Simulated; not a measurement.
Computed order of ionisation of radon. At each step one electron was removed from each of the four highest sub-shells of the ion before, moves of one valence electron (up to charge 6) and the configuration listed by NIST were tried, and the lowest configuration was kept. Calculated with a radial shooting solver on a logarithmic mesh with Libxc functionals: Dirac Kohn-Sham, PBE, spin-unpolarised, spherical densities, finite nucleus; Fermi nuclear charge, rms radius of each element as measured or else 0.836 A^(1/3) + 0.57 fm. Sub-shells are occupied by j as written (lower j first in brackets).

species,lowest configuration found,NIST configuration,margin to the next tried (eV),IE (eV),NIST IE (eV),kind
Rn,[Rn],same,-,10.694,10.749,exp.
Rn+,"[Hg] 6p(1/2: 2, 3/2: 3)",same,3.969,19.061,19.0,theory
Rn2+,"[Hg] 6p(1/2: 2, 3/2: 2)",same,4.375,28.114,29,semi-emp.
Rn3+,"[Hg] 6p(1/2: 2, 3/2: 1)",same,4.804,37.721,37,theory
Rn4+,"[Hg] 6p(1/2: 2, 3/2: 0)",same,5.252,53.509,53,theory
Rn5+,"[Hg] 6p(1/2: 1, 3/2: 0)",same,13.666,64.989,64,theory
Rn6+,[Hg],same,14.216,91.630,88,theory
Rn7+,[Xe] 4f14 5d10 6s1,same,31.534,105.02,102,theory
Rn8+,[Xe] 4f14 5d10,same,33.748,154.81,154,theory
Rn9+,"[Xe] 4f14 5d(3/2: 4, 5/2: 5)",same,4.946,175.63,174,theory
Rn10+,"[Xe] 4f14 5d(3/2: 4, 5/2: 4)",same,5.155,197.02,195,theory
Rn11+,"[Xe] 4f14 5d(3/2: 4, 5/2: 3)",same,5.367,218.95,218,theory
Rn12+,"[Xe] 4f14 5d(3/2: 4, 5/2: 2)",same,5.583,241.38,240,theory
Rn13+,"[Xe] 4f14 5d(3/2: 4, 5/2: 1)",same,5.801,264.30,264,theory

Reference values: NIST Atomic Spectra Database (exp. = measured, semi-emp. = semi-empirical, theory = theoretical value adopted there). Spin polarisation and multiplet splitting are left out, so open shells lie too high by an amount that depends on their filling.

Beside tabulated values, note that spin-unpolarised runs miss the spin-polarisation part of the exchange energy of open shells.

Run times: 15 timed runs behind this took 0.11 to 2.6 s of wall time each (median 0.12 s), on one thread (processor not recorded).
